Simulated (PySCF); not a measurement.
# Polarisability and C₆ of At (astatine, neutral)

[Xe] 4f14 5d10 6s2 6p5, 2P determinant. Calculation: PySCF 2.14, in aug-cc-pVTZ-DK3 (9s8p6d3f, 84 functions); scalar relativity by spin-free X2C-1e. Coupled (time-dependent) response in atomic units; α is the mean over directions.

```
 method  mean α (bohr³)         α xx, yy, zz  C₆ (like pair)  S(−4)
r2SCAN0           39.13  35.04, 41.17, 41.17           487.9  282.4
```

S(−4) is the Cauchy moment in α(ω) = α(0) + S(−4) ω² + …

Reference α: 42 ± 4 bohr³ (recommended; Schwerdtfeger and Nagle, table of static dipole polarizabilities (2023 update)). Published C₆: 351.0 (Gould and Bucko (2016)).

Spin-orbit coupling is absent.

α(iu) at r2SCAN0:

```
u (hartree)  α(iu) (bohr³)
          0          39.13
     0.0500          38.44
      0.100          36.55
      0.200          30.88
      0.300          25.01
      0.500          16.33
      0.750          10.32
       1.00          7.112
       1.50          4.043
       2.00          2.659
       3.00          1.432
       5.00         0.6122
```

The components differ because the open shell of this determinant is not spherical; for a pure term their mean is the scalar polarisability.

Spin-orbit coupling, absent here, splits the open shell strongly.
